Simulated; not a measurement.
Neutral rutherfordium, configuration [Rn] 5f14 6d3 7s1 (not the ground configuration).

Method: Dirac Kohn-Sham, BLYP, spin-unpolarised, spherical densities, finite nucleus; open shells fill j = l - 1/2 first; Fermi nuclear charge, rms radius 5.95 fm (estimated from 0.836 A^(1/3) + 0.57 fm); computed with a radial shooting solver on a logarithmic mesh with Libxc functionals.

Energy parts (hartree):
part                        energy
total                  -38714.4422
kinetic                 51358.5968
electron-nucleus      -103622.0949
Hartree                 14156.3708
exchange-correlation     -607.3148

Orbitals (lengths in bohr, moments of r in powers of bohr; r(90%) holds 90 % of the orbital's charge):
orbital,occ.,eigenvalue (hartree),<1/r>,r(90%),small-component weight
1s1/2,2,-5774.456,155.8,0.0212,1.71e-01
2s1/2,2,-1132.832,40.68,0.0741,4.13e-02
2p1/2,2,-1099.461,40.87,0.0632,4.17e-02
2p3/2,4,-835.1163,26.31,0.0792,3.32e-02
3s1/2,2,-296.6702,14.53,0.180,1.44e-02
3p1/2,2,-280.8243,14.49,0.172,1.44e-02
3p3/2,4,-218.0056,10.61,0.202,1.19e-02
3d3/2,4,-193.1269,10.51,0.179,1.18e-02
3d5/2,6,-181.4572,9.848,0.187,1.12e-02
4s1/2,2,-80.76113,6.223,0.374,5.49e-03
4p1/2,2,-73.23954,6.126,0.374,5.40e-03
4p3/2,4,-55.88946,4.802,0.429,4.42e-03
4d3/2,4,-44.07443,4.632,0.429,4.20e-03
4d5/2,6,-41.07265,4.396,0.444,3.98e-03
4f5/2,6,-25.50622,4.168,0.433,3.63e-03
4f7/2,8,-24.65328,4.080,0.440,3.54e-03
5s1/2,2,-19.06293,2.846,0.741,1.97e-03
5p1/2,2,-15.86339,2.737,0.765,1.86e-03
5p3/2,4,-11.20812,2.224,0.883,1.48e-03
5d3/2,4,-6.53501,2.007,0.975,1.24e-03
5d5/2,6,-5.85507,1.910,1.02,1.16e-03
6s1/2,2,-2.75063,1.190,1.63,4.90e-04
6p1/2,2,-1.75671,1.064,1.82,4.00e-04
6p3/2,4,-1.01359,0.8348,2.26,2.62e-04
5f5/2,6,-0.62766,1.425,1.47,6.90e-04
5f7/2,8,-0.51822,1.380,1.52,6.54e-04
7s1/2,1,-0.19501,0.3739,5.02,5.00e-05
6d3/2,3,-0.07014,0.4704,4.76,7.96e-05
6d5/2,0,-0.04255,0.4110,5.68,6.01e-05

The highest occupied level is 6d3/2 at -1.909 eV. The density falls to 0.001 e/bohr^3 at r = 4.94 bohr.

Run time: the calculation behind this took 0.31 s of wall time on one thread (processor not recorded).
